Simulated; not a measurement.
Values are calculated unless marked as measured or tabulated.
Valence configurations of the dubnium ion Db+ (all share [Rn]). Level of theory: scalar-relativistic Kohn-Sham, PBE, spin-unpolarised, spherical densities, point nucleus (a radial shooting solver on a logarithmic mesh with Libxc functionals). Energies are relative to 5f14 6d2 7s2; eigenvalues in eV.

| valence | E (eV) | e(5f) | e(6d) | e(7p) | e(7s) |
|---|---|---|---|---|---|
| 5f14 6d2 7s2 | 0.000 | -32.236 | -10.613 | - | -13.422 |
| 5f14 6d1.5 7s2 7p0.5 | 2.153 | -34.017 | -11.841 | -7.221 | -14.337 |
| 5f14 6d3 7s1 | 2.941 | -30.760 | -9.754 | - | -12.835 |
| 5f14 6d1 7s2 7p1 | 4.627 | -35.827 | -13.071 | -7.800 | -15.235 |
| 5f14 6d4 | 6.135 | -29.442 | -8.994 | - | - |
| 5f14 6d2 7s1 7p1 | 6.951 | -34.162 | -12.103 | -7.491 | -14.595 |
| 5f13 6d3 7s2 | 23.859 | -37.842 | -11.884 | - | -14.025 |
| 5f13 6d5 | 28.776 | -34.741 | -10.042 | - | - |
| 5f13 6d2 7s2 7p1 | 29.610 | -41.533 | -14.459 | -8.012 | -15.883 |
| 5f12 6d4 7s2 | 52.091 | -43.460 | -13.098 | - | -14.538 |

NIST lists [Rn] 5f14 6d2 7s2 as the ground configuration; this level of theory agrees among the configurations tried. The energies are those of spherical spin-averaged densities, not of single terms.

Timing: 10 timed runs behind this took 0.27 to 0.3 s of wall time each (median 0.29 s), on one thread (processor not recorded).
